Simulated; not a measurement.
C3H8InN, SMILES `C/C=[N]\[InH][CH3]` from Hartree–Fock to CCSD(T)

| atom | x (Å) | y (Å) | z (Å) |
| --- | --- | --- | --- |
| C1 | 0.350 | -2.296 | -0.237 |
| C2 | 1.222 | -1.175 | -0.725 |
| N3 | 1.221 | 0.020 | -0.361 |
| In4 | 0.235 | 1.250 | 0.932 |
| C5 | -1.379 | 2.361 | 0.061 |
| H6 | 0.966 | -3.104 | 0.172 |
| H7 | -0.344 | -1.949 | 0.531 |
| H8 | -0.218 | -2.725 | -1.069 |
| H9 | 1.942 | -1.494 | -1.503 |
| H10 | 0.998 | 1.445 | 2.460 |
| H11 | -1.194 | 3.433 | 0.144 |
| H12 | -2.310 | 2.138 | 0.585 |
| H13 | -1.490 | 2.096 | -0.990 |

Charge 0, multiplicity 1. Correlated methods include outer-core shells of In, which these sets cover unevenly. In takes the def2 core potential. All single points use the PBE0-D4/def2-TZVP geometry. It is one conformer, not always the lowest. Frozen core, restricted reference, the Gaussian-basis code of the program.

| basis | HF (Eh) | MP2 corr. | CCSD corr. | (T) | CCSD(T) total |
| --- | --- | --- | --- | --- | --- |
| def2-SVP | -361.74431 | -0.67741 | -0.73331 | -0.02548 | -362.50310 |
| def2-TZVPP | -361.94996 | -1.01117 | – | – | – |
| def2-QZVPP | -361.95967 | -1.24547 | – | – | – |

Wall-clock times of runs on this molecule (13 atoms): PBE0-D4/def2-SVP single point, 0.8 s; MP2/def2-TZVPP single point, 3.5 s; MP2/def2-QZVPP single point, 19 s; PBE0-D4/def2-TZVP vibrational analysis, 2.6 min. They ran on 4 threads of Intel Xeon 6975P-C. The hosts were shared, so the times are rough. The program was a development build.
